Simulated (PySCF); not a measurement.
**Spin-state energies of [Rh(NCH)4]2+**

[Rh(NCH)4]2+: Rh(II) (d7), charge +2. The structure is a PBE0-D3(BJ)/def2-SVP, IEF-PCM water geometry optimised for multiplicity 2; coordination square planar, point group D4h, metal–donor distances 1.98 Å.

The d shell alone is too small an active space for [Rh(NCH)4]2+ (an active orbital has only 0.62 squared overlap with the free ion's shell): its levels, fitted parameters, g values and moments show what this model gives and aren't sound predictions.

```
13

Rh    0.000    0.000    0.000
N     1.982    0.000    0.000
C     3.128    0.000    0.000
H     4.216    0.000    0.000
N    -1.982    0.000    0.000
C    -3.128    0.000    0.000
H    -4.216    0.000    0.000
N     0.000    1.982    0.000
C     0.000    3.128    0.000
H     0.000    4.216    0.000
N     0.000   -1.982    0.000
C     0.000   -3.128    0.000
H     0.000   -4.216    0.000
```

Method (PySCF 2.14, density fitting): CASSCF(7,5) with orbitals averaged over all microstates of the shell, strongly contracted NEVPT2 on the averaged canonical orbitals; basis x2c-TZVPall on the metal, x2c-SVPall elsewhere; spin-free X2C; IEF-PCM water; spin-orbit coupling by state interaction with the mean-field operator over all roots.

The unrestricted Kohn–Sham energies use the same basis, Hamiltonian, solvent and geometry. All energies are vertical, in cm⁻¹ above the lowest state with 2S+1 = 4; a negative value means that the lower spin is more stable.

| method | 2S+1 = 2 |
| --- | --- |
| BP86 | -28287 |
| TPSSh | -27227 |
| B3LYP | -26997 |
| PBE0 | -26323 |

Problem. What do CASSCF and NEVPT2 in the d shell give?

Solution. 
```json
{"method": "CASSCF", "2S+1 = 2": "-19051"}
{"method": "NEVPT2", "2S+1 = 2": "-25165"}
```

Problem. How does exact exchange act on the 2S+1 = 2 state?

Solution. From BP86 (0 % exact exchange) to PBE0 (25 %) it moves by +1963 cm⁻¹ against the high-spin state, so more exact exchange favours high spin, the usual trend.

The functionals differ in more than their exact exchange.

The active space of the d orbitals alone lacks metal–ligand bonding pairs, which usually tilts NEVPT2 towards high spin.

Run times: 5 timed runs behind this (inputs of 13 atoms) needed 30 to 62 s of wall time each (median 43 s), on one thread of Arm Neoverse V1. The hosts were shared with other jobs.
